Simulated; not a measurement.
# Reading a saddle point

A first-order saddle point of AlH$_{5}$Cl$_{2}$O$_{2}$, singlet, PBE0-D4/def2-TZVP, with one imaginary mode of 727i cm⁻¹:

```csv
atom,x (Å),y (Å),z (Å)
Al1,-1.0577,-0.1203,-0.6085
H2,0.2242,0.9073,-1.0758
Cl3,-1.0203,-1.6762,-2.0278
Cl4,-2.8169,1.0203,-0.4246
H5,0.9252,-0.0556,0.9914
O6,-0.3981,-0.6038,0.9672
H7,0.9954,0.7662,-0.3779
O8,1.7012,0.5082,0.5494
H9,-0.9636,-0.6642,1.7374
H10,2.4106,-0.0821,0.2689
```

Program: an electronic-structure code. Basis: def2-TZVPP and def2-QZVPP. Cores are frozen in the correlated methods. Extrapolation: Hartree–Fock as exp(−7.88 √X), correlation as X^−2.97.

Which contacts change along the imaginary mode, and what lies on either side? (A judgement: the text doesn't fix the answer.)

By the calculation: The step is AlHCl₂ ([Cl][AlH][Cl]) + H₂O + H₂O → AlHCl₂O ([OH][Al]([Cl])[Cl]) + H₂O + H₂, with the molecules in contact on both sides. Shortening one way: Al1–O6, H2–H7, H5–O8; lengthening the same way: Al1–H2, H5–O6, H7–O8.
```json
{"pair": "Al1–O6", "one side (Å)": "1.91", "saddle (Å)": "1.78", "other side (Å)": "1.70"}
{"pair": "H2–H7", "one side (Å)": "1.95", "saddle (Å)": "1.05", "other side (Å)": "0.77"}
{"pair": "H5–O8", "one side (Å)": "1.60", "saddle (Å)": "1.06", "other side (Å)": "0.97"}
{"pair": "Al1–H2", "one side (Å)": "1.60", "saddle (Å)": "1.71", "other side (Å)": "2.03"}
{"pair": "H5–O6", "one side (Å)": "1.00", "saddle (Å)": "1.43", "other side (Å)": "1.97"}
{"pair": "H7–O8", "one side (Å)": "0.97", "saddle (Å)": "1.19", "other side (Å)": "2.04"}
```

Which side is lower, and how far does the saddle lie above each? (Judge from chemistry; the value comes from the calculation.)

The calculation gives: The side with Al1–H2, H5–O6, H7–O8 short is lower by 2.04 kcal/mol; the saddle lies 14.94 kcal/mol above it and 12.89 kcal/mol above the other (CCSD(T) at an estimated basis limit (MP2 extrapolated from triple and quadruple zeta, plus CCSD(T) − MP2 in triple zeta); electronic energies).

The T1 diagnostic stays at or below 0.010.

The step is the kind of ligand exchange by which a precursor binds to a hydroxyl group, or is hydrolysed, in atomic layer deposition of oxides.

Labels in which every atom is bracketed show which atoms are joined, not bond orders.

For scale, one of the runs: CCSD(T)/def2-TZVPP, 258 basis functions, launched by `dft run in.yaml --threads 8 --pin off --events-out ev --progress --plain --max-ram 19148MiB`. The run took 64 s on 8 CPU threads of a Oxide Virtual Turin-like (shared host), with 5.7 GiB of host memory at its peak.
